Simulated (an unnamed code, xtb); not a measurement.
Two isomers of C2H6GeO

Structure X: `C1[CH2][GeH2][O]1`, a singlet. Structure Y: `C=C[O][GeH3]`, a singlet. Both are isolated molecules in the gas phase, relaxed with B3LYP-D3(BJ)/def2-SVP; each stands in its lowest conformer found.

X (Å):

```tsv
atom	x (Å)	y (Å)	z (Å)
C	0.4702	-0.8501	0.0706
C	-0.7154	-0.2809	0.8965
Ge	-1.8375	-1.4753	-0.2116
O	-0.1507	-1.7807	-0.8356
H	1.0048	-0.0641	-0.4938
H	1.2128	-1.3692	0.7040
H	-0.8962	0.7952	0.7665
H	-0.6881	-0.5172	1.9694
H	-2.4823	-2.7258	0.4272
H	-2.7765	-0.8675	-1.2776
```

Y (Å):

| atom | x (Å) | y (Å) | z (Å) |
| --- | --- | --- | --- |
| C | -0.2242 | 0.2999 | -1.6883 |
| C | 0.0078 | -1.0103 | -1.5310 |
| Ge | 2.1218 | -0.6859 | 0.2690 |
| O | 0.9418 | -1.6015 | -0.7575 |
| H | 0.3550 | 1.0724 | -1.1747 |
| H | -1.0223 | 0.6301 | -2.3545 |
| H | -0.5948 | -1.7567 | -2.0638 |
| H | 1.3383 | 0.1524 | 1.2970 |
| H | 2.9370 | -1.8061 | 0.9253 |
| H | 2.9807 | 0.2108 | -0.6431 |

Quicker runs give these differences E(Y) − E(X): GFN2-xTB −3.7 kcal/mol; HF/STO-3G +20.1 kcal/mol (at GFN2-xTB geometries); r2SCAN-D4/def2-SVP +1.4 kcal/mol (at GFN2-xTB geometries).

Problem. Estimate which is lower in electronic energy at CCSD(T)/def2-SVP + ΔMP2/def2-TZVPP, and by roughly how much.

Solution. Not settled: CCSD(T)/def2-SVP + ΔMP2/def2-TZVPP gives E(Y) − E(X) = +2.4 kcal/mol, but this leans on the basis-set step: CCSD(T) alone gives −1.4 kcal/mol.

Level by level:

```csv
level,geometry,E(Y) − E(X) (kcal/mol),departure from the last row (kcal/mol),"job, with rough time for the two"
GFN2-xTB,GFN2-xTB,−3.7,−6.1,optimisation
HF/STO-3G,GFN2-xTB,+20.1,+17.8,"single point, 0.48 s"
r2SCAN-D4/def2-SVP,GFN2-xTB,+1.4,−1.0,"single point, 3.2 s"
B3LYP-D3(BJ)/def2-SVP,B3LYP-D3(BJ)/def2-SVP,−2.0,−4.3,"optimisation, 29 s"
HF/def2-SVP,B3LYP-D3(BJ)/def2-SVP,−4.1,−6.5,part of the CCSD(T) run
MP2/def2-SVP,B3LYP-D3(BJ)/def2-SVP,+0.5,−1.9,part of the CCSD(T) run
CCSD(T)/def2-SVP,B3LYP-D3(BJ)/def2-SVP,−1.4,−3.8,single point
CCSD(T)/def2-SVP + ΔMP2/def2-TZVPP,B3LYP-D3(BJ)/def2-SVP,+2.4,,"single point, 36 s"
```

As drawn, Y has 1 C=C, 1 Ge–H in place of 1 C–C, 1 C–Ge, 1 C–H. Structure X has a 4-membered ring, Y no ring.

GFN2-xTB, B3LYP-D3(BJ)/def2-SVP, HF/def2-SVP, CCSD(T)/def2-SVP put the two in the other order. The largest departure from CCSD(T)/def2-SVP + ΔMP2/def2-TZVPP is that of HF/STO-3G, 17.8 kcal/mol. The last row adds to CCSD(T) the change of the MP2 difference between the two basis sets, here +3.8 kcal/mol, a large step that makes the value less sure.

With harmonic frequencies from B3LYP-D3(BJ)/def2-SVP (ideal gas, rigid rotor, one conformer each, 298.15 K, 1 atm): the zero-point term adds −2.5 kcal/mol; ΔH is +0.4 and ΔG −0.9 kcal/mol.

The correlated steps freeze 12 core orbitals; the filled d shell of Ge is correlated, in a basis made for valence electrons. Programs: unnamed code, xtb 6.7.1; the last row on 2 threads of Intel(R) Xeon(R) Processor @ 2.70GHz on a shared host.
